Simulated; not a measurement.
Values are calculated unless marked as measured or tabulated.
Q: Coulomb parameter of the 6d shell of neutral bohrium in the model configuration [Rn] 5f14 6d6 7s1, as a second difference U = [E(n + 0.5) + E(n - 0.5) - 2 E(n)] / (0.5)^2 with all orbitals relaxed. "Bare": the charge of the atom changes with n. "Screened": the 7s shell takes up the change at fixed total charge, which measures U(6d,6d) + U(7s,7s) - 2 U(6d,7s). Code: a radial shooting solver on a logarithmic mesh with Libxc functionals. Model: scalar-relativistic Kohn-Sham, PBEsol, spin-unpolarised, spherical densities, finite nucleus; Fermi nuclear charge, rms radius 5.97 fm (estimated from 0.836 A^(1/3) + 0.57 fm). Estimate both.

A: U(bare) = 7.303 eV, U(screened by 7s) = 0.254 eV, against the Slater integral F0(6d,6d) = 10.945 eV with frozen orbitals. The step up makes a negative ion, whose loosely bound charge lowers the bare value.

Cost: 5 timed runs behind this needed 0.21 to 0.31 s of wall time each (median 0.21 s), on one thread (processor not recorded).
